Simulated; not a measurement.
Stepwise reaction of `C[SiH](C)[AlH][OH]` with hydrogen, as a gas-phase model of exchange steps in deposition or etching. ΔE in kJ/mol; ΔG adds harmonic PBE0-D4 terms to CCSD(T)/CBS, at 1 bar.

Isolated molecules relaxed with PBE0-D4/def2-TZVP; ΔE leaves out vibrations. CCSD(T)/CBS adds triple-zeta CCSD(T) − MP2 to the extrapolated MP2 energy (def2 sets, frozen cores). This one scheme is used for every species. Functionals use def2-TZVPP. B3LYP here is the variant with VWN-RPA as its local correlation; programs differ in this. Each species was taken in one conformer, which may not be the lowest.

| step | reaction | PBE-D4 | B3LYP-D4 | ωB97M-V | CCSD(T)/CBS | ΔG(400 K) |
| --- | --- | --- | --- | --- | --- | --- |
| 1 | `C[SiH](C)[AlH][OH]` + H₂ → `C[SiH2][AlH][OH]` + CH₄ | -30.0 | -35.1 | -32.3 | -31.6 | -26.6 |

(1) Give the row of step 2, `C[SiH2][AlH][OH]` + H₂ → `[OH][AlH][SiH3]` + CH₄. (Estimate.)

(2) By hand: ΔE of the 2 steps together at CCSD(T)/CBS.

Results:

(1) The program gave:
```json
{"step": "2", "reaction": "`C[SiH2][AlH][OH]` + H₂ → `[OH][AlH][SiH3]` + CH₄", "PBE-D4": "-30.0", "B3LYP-D4": "-35.3", "ωB97M-V": "-32.7", "CCSD(T)/CBS": "-32.2", "ΔG(400 K)": "-29.6"}
```

(2) (-31.6) + (-32.2) = -63.8 kJ/mol, or -31.9 kJ/mol a step.

In ΔE the steps differ by no more than 0.6 kJ/mol. All are downhill at CCSD(T)/CBS. ΔG lies between -29.6 and -26.6 kJ/mol a step. PBE-D4 differs from CCSD(T)/CBS by 1.6 to 2.2 kJ/mol a step. Only this route is followed, and other bonds may react first. Isolated molecules leave out the surface, adducts and barriers. Largest T1 diagnostic: 0.014.

Wall-clock times of runs on species here (2 to 14 atoms): PBE-D4/def2-TZVPP single point (5 runs), 0.1 to 2.8 s each; B3LYP-D4/def2-TZVPP single point (5 runs), 0.1 to 4.9 s each; PBE0-D4/def2-TZVP relaxation (5 runs), 0.15 to 29 s each; PBE0-D4/def2-TZVP vibrational analysis (5 runs), 0.15 s to 2.6 min each. They ran on 2 to 4 threads of Arm Neoverse V1 or Intel Xeon Platinum 8488C (where recorded). Some hosts were shared, so the times are rough. The program was a development build.
